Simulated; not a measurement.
## Nudged elastic band run: H₄O₃Si

The input (input.yaml):

```yaml
crystal:
  periodic: [false, false, false]
  atoms:
    - { symbol: Si, position_ang: [-0.040895, -0.118069, 0.40395] }
    - { symbol: H, position_ang: [0.103336, 0.115167, 1.859306] }
    - { symbol: O, position_ang: [1.387679, -0.652248, -0.24981] }
    - { symbol: H, position_ang: [2.187773, -0.179688, -0.00413] }
    - { symbol: O, position_ang: [-0.564535, 1.324416, -0.19904] }
    - { symbol: H, position_ang: [-0.945263, 1.295029, -1.082496] }
    - { symbol: O, position_ang: [-1.138234, -1.28565, 0.005508] }
    - { symbol: H, position_ang: [-0.76016, -2.147459, -0.193988] }
basis:
  gaussian: { orbitals: def2-SVP }
hamiltonian:
  xc: pbe0
  dispersion: d4
neb:
  order_check: false
  images: 7
  f_tol: 0.05
  max_iterations: 60
  final_atoms:
    - { symbol: Si, position_ang: [-0.92247714, 0.05250073, 0.65029491] }
    - { symbol: H, position_ang: [1.6628279, -0.25685754, 1.5391422] }
    - { symbol: O, position_ang: [1.32655284, 0.07404247, 0.69618694] }
    - { symbol: H, position_ang: [1.31542654, -0.69137082, 0.0940137] }
    - { symbol: O, position_ang: [-0.9716729, 1.33092181, -0.42021887] }
    - { symbol: H, position_ang: [-0.69762453, 1.12430875, -1.32298076] }
    - { symbol: O, position_ang: [-0.57323661, -1.21030437, -0.48210371] }
    - { symbol: H, position_ang: [-0.9100951, -2.07174303, -0.21503442] }
  initial_path:
    images:
      - { positions_ang: [[-0.040895, -0.118069, 0.40395], [0.103336, 0.115167, 1.859306], [1.387679, -0.652248, -0.24981], [2.187773, -0.179688, -0.00413], [-0.564535, 1.324416, -0.19904], [-0.945263, 1.295029, -1.082496], [-1.138234, -1.28565, 0.005508], [-0.76016, -2.147459, -0.193988]] }
      - { positions_ang: [[-0.03042241, -0.08784492, 0.30517984], [0.27920347, 0.07106548, 1.75915219], [1.49377661, -0.49259665, -0.05902759], [2.17456309, -0.37439041, 0.08719993], [-0.61854217, 1.34234429, -0.27607969], [-1.14177669, 1.26462464, -1.00317691], [-1.04621243, -1.29991666, -0.15437281], [-0.88088848, -2.07178778, -0.11957496]] }
      - { positions_ang: [[-0.01994981, -0.05762084, 0.20640968], [0.45507094, 0.02696396, 1.65899837], [1.59987423, -0.3329453, 0.13175483], [2.16135317, -0.56909282, 0.17852985], [-0.67254933, 1.36027258, -0.35311938], [-1.33829038, 1.23422029, -0.92385782], [-0.95419086, -1.31418332, -0.31425363], [-1.00161696, -1.99611655, -0.04516191]] }
      - { positions_ang: [[-0.00947722, -0.02739676, 0.10763952], [0.63093842, -0.01713756, 1.55884456], [1.70597184, -0.17329395, 0.32253724], [2.14814326, -0.76379523, 0.26985978], [-0.7265565, 1.37820087, -0.43015907], [-1.53480407, 1.20381593, -0.84453873], [-0.86216929, -1.32844998, -0.47413444], [-1.12234544, -1.92044533, 0.02925113]] }
      - { positions_ang: [[0.00099537, 0.00282732, 0.00886937], [0.80680589, -0.06123908, 1.45869075], [1.81206946, -0.0136426, 0.51331965], [2.13493335, -0.95849764, 0.3611897], [-0.78056367, 1.39612916, -0.50719875], [-1.73131776, 1.17341157, -0.76521964], [-0.77014772, -1.34271664, -0.63401525], [-1.24307391, -1.8447741, 0.10366417]] }
      - { positions_ang: [[-0.22987275, 0.01524567, 0.16922575], [1.02081139, -0.11014369, 1.47880361], [1.6906903, 0.00827867, 0.55903648], [1.93005665, -0.89171593, 0.2943957], [-0.82834098, 1.37982732, -0.48545378], [-1.47289445, 1.16113587, -0.90465992], [-0.72091995, -1.30961357, -0.59603736], [-1.15982921, -1.90151633, 0.02398953]] }
      - { positions_ang: [[-0.46074088, 0.02766402, 0.32958214], [1.23481689, -0.15904831, 1.49891647], [1.56931115, 0.03019993, 0.6047533], [1.72517994, -0.82493423, 0.2276017], [-0.87611828, 1.36352549, -0.46370881], [-1.21447114, 1.14886016, -1.0441002], [-0.67169217, -1.27651051, -0.55805948], [-1.07658451, -1.95825856, -0.05568512]] }
      - { positions_ang: [[-0.69160901, 0.04008237, 0.48993853], [1.44882239, -0.20795293, 1.51902934], [1.447932, 0.0521212, 0.65047012], [1.52030324, -0.75815252, 0.1608077], [-0.92389559, 1.34722365, -0.44196384], [-0.95604784, 1.13658446, -1.18354048], [-0.62246439, -1.24340744, -0.52008159], [-0.9933398, -2.0150008, -0.13535977]] }
      - { positions_ang: [[-0.92247714, 0.05250073, 0.65029491], [1.6628279, -0.25685754, 1.5391422], [1.32655284, 0.07404247, 0.69618694], [1.31542654, -0.69137082, 0.0940137], [-0.9716729, 1.33092181, -0.42021887], [-0.69762453, 1.12430875, -1.32298076], [-0.57323661, -1.21030437, -0.48210371], [-0.9100951, -2.07174303, -0.21503442]] }
```

Run as:

```bash
$ dft run input.yaml --threads 1 --pin off --max-ram 2048MiB --backend cpu --events-out ev --progress --plain --runs-dir out
```

Output, in part (warnings, iteration lines, the closing report on the highest movable image, with atoms numbered from 0):

```
NEB end point (image 0): max|allowed force component| = 2.648e-2 eV/Å (the criterion of neb.relax_end_points is 1.000e-2)
NEB end point (image 8): max|allowed force component| = 7.027e-3 eV/Å (the criterion of neb.relax_end_points is 1.000e-2)
NEB iter   1: max|band force component| = 7.056e1 eV/Å  barrier→ = 12.5175 eV  barrier← = 10.3891 eV  Δτ_max = 0.2000 Å  (212 SCF iters)
NEB iter   2: max|band force component| = 1.288e1 eV/Å  barrier→ = 3.5214 eV  barrier← = 1.3931 eV  Δτ_max = 0.2000 Å  (196 SCF iters)
NEB iter   3: max|band force component| = 7.310e0 eV/Å  barrier→ = 3.2612 eV  barrier← = 1.1329 eV  Δτ_max = 0.1787 Å  (190 SCF iters)
NEB iter   4: max|band force component| = 1.886e0 eV/Å  barrier→ = 3.1143 eV  barrier← = 0.9859 eV  Δτ_max = 0.1943 Å  (185 SCF iters)
NEB iter   5: max|band force component| = 1.074e0 eV/Å  barrier→ = 2.8746 eV  barrier← = 0.7462 eV  Δτ_max = 0.1844 Å  (180 SCF iters)
NEB iter   6: max|band force component| = 3.955e0 eV/Å  barrier→ = 3.0392 eV  barrier← = 0.9109 eV  Δτ_max = 0.0952 Å  (190 SCF iters)
NEB iter   7: max|band force component| = 3.150e0 eV/Å  barrier→ = 2.9018 eV  barrier← = 0.7734 eV  Δτ_max = 0.0481 Å  (178 SCF iters)
NEB iter   8: max|band force component| = 5.109e-1 eV/Å  barrier→ = 2.8840 eV  barrier← = 0.7556 eV  Δτ_max = 0.0956 Å  (167 SCF iters)
NEB iter   9: max|band force component| = 1.203e0 eV/Å  barrier→ = 2.8560 eV  barrier← = 0.7276 eV  CI = image 5  Δτ_max = 0.1911 Å  (177 SCF iters)
NEB iter  10: max|band force component| = 1.180e0 eV/Å  barrier→ = 3.3795 eV  barrier← = 1.2511 eV  CI = image 5  Δτ_max = 0.0973 Å  (196 SCF iters)
NEB iter  11: max|band force component| = 9.078e-1 eV/Å  barrier→ = 3.4930 eV  barrier← = 1.3646 eV  CI = image 5  Δτ_max = 0.0952 Å  (176 SCF iters)
NEB iter  12: max|band force component| = 3.886e-1 eV/Å  barrier→ = 3.4270 eV  barrier← = 1.2987 eV  CI = image 5  Δτ_max = 0.1870 Å  (177 SCF iters)
NEB iter  13: max|band force component| = 2.980e-1 eV/Å  barrier→ = 3.4226 eV  barrier← = 1.2943 eV  CI = image 5  Δτ_max = 0.1435 Å  (175 SCF iters)
NEB iter  14: max|band force component| = 1.364e-1 eV/Å  barrier→ = 3.4203 eV  barrier← = 1.2920 eV  CI = image 5  Δτ_max = 0.0363 Å  (172 SCF iters)
NEB iter  15: max|band force component| = 7.313e-2 eV/Å  barrier→ = 3.4194 eV  barrier← = 1.2910 eV  CI = image 5  Δτ_max = 0.0380 Å  (166 SCF iters)
NEB iter  16: max|band force component| = 3.650e-2 eV/Å  barrier→ = 3.4192 eV  barrier← = 1.2908 eV  CI = image 5  Δτ_max = 0.0268 Å  (165 SCF iters)
NEB iter  17: max|band force component| = 8.805e-2 eV/Å  barrier→ = 3.4187 eV  barrier← = 1.2904 eV  CI = image 5  Δτ_max = 0.1889 Å  (25 SCF iters)
NEB iter  18: max|band force component| = 1.790e-1 eV/Å  barrier→ = 3.4180 eV  barrier← = 1.2897 eV  CI = image 5  Δτ_max = 0.0950 Å  (175 SCF iters)
NEB iter  19: max|band force component| = 9.613e-2 eV/Å  barrier→ = 3.4163 eV  barrier← = 1.2880 eV  CI = image 5  Δτ_max = 0.0953 Å  (163 SCF iters)
NEB iter  20: max|band force component| = 1.731e-1 eV/Å  barrier→ = 3.4128 eV  barrier← = 1.2844 eV  CI = image 5  Δτ_max = 0.0475 Å  (174 SCF iters)
NEB iter  21: max|band force component| = 1.062e-1 eV/Å  barrier→ = 3.4100 eV  barrier← = 1.2817 eV  CI = image 5  Δτ_max = 0.0948 Å  (166 SCF iters)
NEB iter  22: max|band force component| = 1.332e-1 eV/Å  barrier→ = 3.4025 eV  barrier← = 1.2742 eV  CI = image 5  Δτ_max = 0.0475 Å  (171 SCF iters)
NEB iter  23: max|band force component| = 9.680e-2 eV/Å  barrier→ = 3.3975 eV  barrier← = 1.2692 eV  CI = image 5  Δτ_max = 0.0476 Å  (163 SCF iters)
NEB iter  24: max|band force component| = 1.093e-1 eV/Å  barrier→ = 3.3917 eV  barrier← = 1.2633 eV  CI = image 5  Δτ_max = 0.0476 Å  (163 SCF iters)
NEB iter  25: max|band force component| = 1.367e-1 eV/Å  barrier→ = 3.3852 eV  barrier← = 1.2569 eV  CI = image 5  Δτ_max = 0.0476 Å  (163 SCF iters)
NEB iter  26: max|band force component| = 1.710e-1 eV/Å  barrier→ = 3.3783 eV  barrier← = 1.2500 eV  CI = image 5  Δτ_max = 0.0953 Å  (164 SCF iters)
NEB iter  27: max|band force component| = 2.440e-1 eV/Å  barrier→ = 3.3655 eV  barrier← = 1.2372 eV  CI = image 5  Δτ_max = 0.0954 Å  (178 SCF iters)
NEB iter  28: max|band force component| = 2.847e-1 eV/Å  barrier→ = 3.3573 eV  barrier← = 1.2290 eV  CI = image 5  Δτ_max = 0.0958 Å  (173 SCF iters)
NEB iter  29: max|band force component| = 1.755e-1 eV/Å  barrier→ = 3.3532 eV  barrier← = 1.2248 eV  CI = image 5  Δτ_max = 0.0955 Å  (179 SCF iters)
NEB iter  30: max|band force component| = 1.525e-1 eV/Å  barrier→ = 3.3518 eV  barrier← = 1.2234 eV  CI = image 5  Δτ_max = 0.0950 Å  (174 SCF iters)
NEB iter  31: max|band force component| = 3.130e-1 eV/Å  barrier→ = 3.3514 eV  barrier← = 1.2231 eV  CI = image 5  Δτ_max = 0.0480 Å  (176 SCF iters)
NEB iter  32: max|band force component| = 8.288e-2 eV/Å  barrier→ = 3.3511 eV  barrier← = 1.2228 eV  CI = image 5  Δτ_max = 0.0940 Å  (166 SCF iters)
NEB iter  33: max|band force component| = 1.189e-1 eV/Å  barrier→ = 3.3511 eV  barrier← = 1.2227 eV  CI = image 5  Δτ_max = 0.0475 Å  (163 SCF iters)
NEB iter  34: max|band force component| = 1.043e-1 eV/Å  barrier→ = 3.3511 eV  barrier← = 1.2227 eV  CI = image 5  Δτ_max = 0.0475 Å  (156 SCF iters)
NEB iter  35: max|band force component| = 1.002e-1 eV/Å  barrier→ = 3.3511 eV  barrier← = 1.2227 eV  CI = image 5  Δτ_max = 0.0475 Å  (158 SCF iters)
NEB iter  36: max|band force component| = 8.424e-2 eV/Å  barrier→ = 3.3511 eV  barrier← = 1.2227 eV  CI = image 5  Δτ_max = 0.0942 Å  (151 SCF iters)
NEB iter  37: max|band force component| = 7.864e-2 eV/Å  barrier→ = 3.3511 eV  barrier← = 1.2227 eV  CI = image 5  Δτ_max = 0.0954 Å  (162 SCF iters)
NEB iter  38: max|band force component| = 1.283e-1 eV/Å  barrier→ = 3.3511 eV  barrier← = 1.2227 eV  CI = image 5  Δτ_max = 0.0478 Å  (159 SCF iters)
NEB iter  39: max|band force component| = 1.018e-1 eV/Å  barrier→ = 3.3511 eV  barrier← = 1.2227 eV  CI = image 5  Δτ_max = 0.0477 Å  (150 SCF iters)
NEB iter  40: max|band force component| = 1.129e-1 eV/Å  barrier→ = 3.3511 eV  barrier← = 1.2227 eV  CI = image 5  Δτ_max = 0.0239 Å  (149 SCF iters)
NEB iter  41: max|band force component| = 1.064e-1 eV/Å  barrier→ = 3.3511 eV  barrier← = 1.2227 eV  CI = image 5  Δτ_max = 0.0239 Å  (155 SCF iters)
NEB iter  42: max|band force component| = 1.061e-1 eV/Å  barrier→ = 3.3511 eV  barrier← = 1.2227 eV  CI = image 5  Δτ_max = 0.0479 Å  (153 SCF iters)
NEB iter  43: max|band force component| = 1.023e-1 eV/Å  barrier→ = 3.3511 eV  barrier← = 1.2227 eV  CI = image 5  Δτ_max = 0.0948 Å  (151 SCF iters)
NEB iter  44: max|band force component| = 1.162e-1 eV/Å  barrier→ = 3.3511 eV  barrier← = 1.2227 eV  CI = image 5  Δτ_max = 0.1874 Å  (155 SCF iters)
NEB iter  45: max|band force component| = 1.698e-1 eV/Å  barrier→ = 3.3511 eV  barrier← = 1.2227 eV  CI = image 5  Δτ_max = 0.0410 Å  (160 SCF iters)
NEB iter  46: max|band force component| = 7.392e-2 eV/Å  barrier→ = 3.3511 eV  barrier← = 1.2227 eV  CI = image 5  Δτ_max = 0.0945 Å  (145 SCF iters)
NEB iter  47: max|band force component| = 7.400e-2 eV/Å  barrier→ = 3.3511 eV  barrier← = 1.2227 eV  CI = image 5  Δτ_max = 0.0942 Å  (145 SCF iters)
NEB iter  48: max|band force component| = 8.756e-2 eV/Å  barrier→ = 3.3511 eV  barrier← = 1.2227 eV  CI = image 5  Δτ_max = 0.0478 Å  (151 SCF iters)
NEB iter  49: max|band force component| = 7.475e-2 eV/Å  barrier→ = 3.3511 eV  barrier← = 1.2227 eV  CI = image 5  Δτ_max = 0.0477 Å  (142 SCF iters)
NEB iter  50: max|band force component| = 5.025e-2 eV/Å  barrier→ = 3.3511 eV  barrier← = 1.2227 eV  CI = image 5  Δτ_max = 0.0475 Å  (142 SCF iters)
NEB iter  51: max|band force component| = 4.955e-2 eV/Å  barrier→ = 3.3511 eV  barrier← = 1.2227 eV  CI = image 5  Δτ_max = 0.0000 Å  (310 SCF iters)
Total energy: -14067.06555797 eV, -516.9551242558 hartree
Atom 0 at    -0.422278    -0.099431     0.300729 Å, force     0.000008     0.000002     0.000001 eV/Å
Atom 1 at     0.712378     0.036001     1.459661 Å, force    -0.000004     0.000004    -0.000000 eV/Å
Atom 2 at     1.441005     0.093397     0.390964 Å, force    -0.000011    -0.000015     0.000006 eV/Å
Atom 3 at     1.872730    -0.763452     0.229172 Å, force     0.000013     0.000009    -0.000004 eV/Å
Atom 4 at    -0.919236     0.998109    -0.838999 Å, force     0.000001    -0.000004    -0.000006 eV/Å
Atom 5 at    -0.961831     1.906603    -0.524913 Å, force     0.000002    -0.000001     0.000002 eV/Å
Atom 6 at    -0.527468    -1.564157    -0.490680 Å, force    -0.000015     0.000009     0.000004 eV/Å
Atom 7 at    -0.965599    -2.255573     0.013366 Å, force     0.000006    -0.000003    -0.000003 eV/Å
Dipole moment:     0.063865    -0.176513     0.363042 e Å
```

The forces met the threshold. The band force fell under the threshold earlier too, but the program's further tests of the path sent the band on. The profile has 2 maxima (images 1, 5) with wells between them (image 2): this band takes more than one step, which may be the mechanism or a detour left from its start path. Neighbouring images differ by up to 3.3 eV, so the band resolves the path poorly. A vibrational analysis at the climbing image gives one clearly imaginary mode, 1457i cm⁻¹: a first-order saddle point. The orbitals stay closed-shell, which can raise the energy where a bond breaks towards radicals; this wasn't checked here.

Final band (atoms are numbered from 1 in the order of the input):

| image | path coordinate (Å) | energy (kJ/mol) | Si1–H2 (Å) | Si1–O3 (Å) | H2–O3 (Å) |
| --- | --- | --- | --- | --- | --- |
| 0 | 0.00 | 0.0 | 1.48 | 1.66 | 2.59 |
| 1 | 1.37 | 11.9 | 1.49 | 1.65 | 2.58 |
| 2 | 2.74 | 3.1 | 1.48 | 1.65 | 2.52 |
| 3 | 4.10 | 6.5 | 1.48 | 1.65 | 2.49 |
| 4 | 5.47 | 7.4 | 1.49 | 1.65 | 2.56 |
| 5 | 6.83 | 323.3 | 1.63 | 1.88 | 1.29 |
| 6 | 8.31 | 207.0 | 2.67 | 2.22 | 0.97 |
| 7 | 9.78 | 207.1 | 2.64 | 2.21 | 0.97 |
| 8 | 11.26 | 205.4 | 2.75 | 2.25 | 0.97 |

Time of the run: 11 min on 1 thread of Arm Neoverse V2, on a shared host, peak memory 0.16 GiB.
